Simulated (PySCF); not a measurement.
**Computed structure and properties of Ce(Cp)Cl2**

System: Ce(Cp)Cl2 (singlet in the valence; each metal's 4f electrons, 1 of them, lie in its core potential, out of spins and levels); start: template (C1). Method: PySCF 2.14.0, RKS PBE0, Ce lcecp-1-SVP with ECP47, C def2-SVP, H def2-SVP, Cl def2-SVP; non-relativistic Hamiltonian with scalar-relativistic core potentials where named; density fitting; no spin-orbit coupling.

Input of the relaxation:

```python
mol = gto.M(atom='''
Ce    -0.00000    -0.00000    -0.10503
C      1.16880     0.31320     2.27227
C      0.06330     1.20830     2.27227
C     -1.12960     0.43360     2.27227
C     -0.76150    -0.94030     2.27227
C      0.65900    -1.01480     2.27227
H      2.22160     0.59530     2.32227
H      0.12040     2.29680     2.32227
H     -2.14720     0.82420     2.32227
H     -1.44740    -1.78740     2.32227
H      1.25270    -1.92890     2.32227
Cl     2.01640    -0.00000    -1.90663
Cl    -2.01640    -0.00000    -1.90663''',
    basis={'Ce': 'lcecp-1-SVP', 'C': 'def2-SVP', 'H': 'def2-SVP', 'Cl': 'def2-SVP'},
    ecp={'Ce': 'lcecp-1-SVP'},
    charge=0, spin=0)
mf = dft.RKS(mol, xc='PBE0')
mf.grids.atom_grid = (50, 194)  # f atoms: unpruned, at least (60, 302)
mf = mf.density_fit()  # fitting sets: Ce AutoAux, C def2-universal-JKFIT, H def2-universal-JKFIT, Cl def2-universal-JKFIT
mf.conv_tol = 1e-08; mf.max_cycle = 55
mf.kernel(dm0)  # dm0: converged density of the start geometry
# quasi-Newton relaxation in Cartesian coordinates to a largest gradient under 0.00045 Eh/bohr, steps kept in the point group
```

Run from Python with OMP_NUM_THREADS=4; the lines above give its settings. Where DIIS fails, smearing, a level shift and second-order steps follow.
It took 4.2 min on 4 threads of Intel(R) Xeon(R) Processor @ 2.50GHz (Skylake/Cascade Lake) (shared host), from the converged density of the start.

Course of the relaxation:

| step | energy above end (eV) | largest force component within the symmetry (eV/Å) |
| --- | --- | --- |
| 0 | 0.3880 | 3.498 |
| 1 | 0.2258 | 2.418 |
| 2 | 0.0768 | 0.428 |
| 3 | 0.0440 | 0.256 |
| 4 | 0.0158 | 0.212 |
| 5 | 0.0105 | 0.187 |
| 6 | 0.0068 | 0.118 |
| 7 | 0.0041 | 0.047 |
| 8 | 0.0021 | 0.022 |
| 9 | 0.0007 | 0.017 |
| 10 | 0.0001 | 0.007 |
| 11 | 0.0000 | 0.006 |

Relaxed geometry (C1):

```xyz
13

Ce   -0.0019   -0.0120   -0.2633
C     1.1675    0.3090    2.2398
C     0.0635    1.1997    2.2210
C    -1.1286    0.4283    2.2402
C    -0.7617   -0.9352    2.2378
C     0.6598   -1.0093    2.2353
H     2.2211    0.5901    2.2543
H     0.1210    2.2896    2.2582
H    -2.1474    0.8174    2.2575
H    -1.4504   -1.7812    2.2715
H     1.2565   -1.9227    2.2706
Cl    2.2572    0.0127   -1.5805
Cl   -2.2564    0.0136   -1.5880
```

```
      contact      Å
  Ce1–C3 (Cp)  2.765
Ce1–Cl12 (Cl)  2.615
Ce1–Cl13 (Cl)  2.615
```

On the finer grid (75, 302):

```yaml
HOMO: -7.34 eV
LUMO: -2.33 eV
Dipole_about_the_centre_of_mass: 3.32 D
Set_of_Mulliken_populations_of_Ce1_outside_the_core_potential: s 2.20, p 6.32, d 1.45, f 0.05
D3_BJ_dispersion_energy_not_in_the_energies: -0.379 eV
```

| atom | Mulliken (e) | Löwdin (e) | spin (e) |
| --- | --- | --- | --- |
| Ce1 | 0.97 | 0.27 | 0.00 |
| C2 | -0.08 | -0.06 | 0.00 |
| C3 | -0.17 | -0.08 | 0.00 |
| C4 | -0.08 | -0.06 | 0.00 |
| C5 | -0.13 | -0.07 | 0.00 |
| C6 | -0.14 | -0.08 | 0.00 |
| H7 | 0.07 | 0.06 | 0.00 |
| H8 | 0.07 | 0.06 | 0.00 |
| H9 | 0.07 | 0.06 | 0.00 |
| H10 | 0.07 | 0.06 | 0.00 |
| H11 | 0.07 | 0.06 | 0.00 |
| Cl12 | -0.36 | -0.10 | 0.00 |
| Cl13 | -0.36 | -0.10 | 0.00 |

The 4f levels lie in the core potential and are missing. Their spin isn't counted.

No frequency check is given here.

Taking off one Cp (charge -1, singlet; the rest: singlet) in vacuum, both parts rigid, costs 9.36 eV; the small basis without counterpoise inflates it. Most of it is the attraction of opposite charges; other ways to part are cheaper, and one spin state was tried for the rest.

Rigid scan of Cp along the line from its metal, all other atoms held (where the atom bridges, its other bond changes as well):

```
distance to the ring centre (Å)  energy (eV)
                           2.21        0.748
                           2.31        0.294
                           2.41        0.064
                           2.51        0.000
                           2.61        0.056
                           2.71        0.199
                           2.91        0.640
                           3.21        1.462
                           3.61        2.532
                           4.11        3.606
```

Taking off one Cl (charge -1, singlet; the rest: singlet) in vacuum, both parts rigid, costs 8.41 eV; the small basis without counterpoise inflates it. Most of it is the attraction of opposite charges; other ways to part are cheaper, and one spin state was tried for the rest.

Rigid scan of Cl along the line from its metal, all other atoms held (where the atom bridges, its other bond changes as well):

```json
{"distance to Cl12 (Å)": "2.32", "energy (eV)": "0.683"}
{"distance to Cl12 (Å)": "2.42", "energy (eV)": "0.267"}
{"distance to Cl12 (Å)": "2.52", "energy (eV)": "0.059"}
{"distance to Cl12 (Å)": "2.62", "energy (eV)": "0.000"}
{"distance to Cl12 (Å)": "2.72", "energy (eV)": "0.046"}
{"distance to Cl12 (Å)": "2.82", "energy (eV)": "0.166"}
{"distance to Cl12 (Å)": "3.02", "energy (eV)": "0.537"}
{"distance to Cl12 (Å)": "3.32", "energy (eV)": "1.223"}
{"distance to Cl12 (Å)": "3.72", "energy (eV)": "2.124"}
{"distance to Cl12 (Å)": "4.22", "energy (eV)": "3.058"}
```

One start shape was tried, so this needn't be the lowest isomer.

An lcecp potential fixes the number of 4f electrons, so in runs with it no electron can move into or out of that shell.
